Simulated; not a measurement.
`C=CN[SiH3]` + `CCOCN` → `NCO[SiH3]` + `C=CNCC`  (formal exchange of groups at the Si–N bond)

Isolated molecules relaxed with PBE0-D4/def2-TZVP; ΔE leaves out vibrations. CCSD(T)/CBS is the MP2 limit (def2-TZVPP, def2-QZVPP) plus CCSD(T) − MP2 in def2-TZVPP, frozen cores. This one scheme is used for every species. Functionals use def2-TZVPP. B3LYP here is the variant with VWN-RPA as its local correlation; programs differ in this. Each species was taken in one conformer, which may not be the lowest.

```tsv
level	ΔE (kJ/mol)	difference from CCSD(T)/CBS
r2SCAN-D4	-45.6	-0.4
PBE0-D4	-43.9	1.3
B3LYP-D4	-45.9	-0.7
ωB97M-V	-44.6	0.6
B2PLYP	-45.6	-0.4
PBE0	-43.0	2.2
B3LYP	-44.3	0.9
HF/def2-TZVPP	-44.5	0.7
SCS-MP2/def2-TZVPP	-46.1	-0.9
CCSD(T)/def2-TZVPP	-44.3	0.9
HF/def2-QZVPP	-45.0	0.2
MP2/def2-QZVPP	-47.9	-2.7
SCS-MP2/def2-QZVPP	-46.7	-1.5
HF/CBS(def2)	-45.1	0.1
MP2/CBS(def2)	-48.2	-3.0
CCSD/CBS(def2)	-45.0	0.2
CCSD(T)/CBS	-45.2	0
```

Largest T1 diagnostic among the species: 0.012.

CCSD(T)/CBS has its own doubt, a few kJ/mol and more with outer-core shells, so smaller differences from it don't rank the levels.

Wall times of runs on species here: CCSD(T)/def2-TZVPP single point (4 runs), 3.6 s to 7.1 min each. They ran on 2 to 4 threads of various AMD EPYC and Arm Neoverse processors, plus one NVIDIA H100 GPU for 2 of the runs. Shared hosts and GPUs; development build.
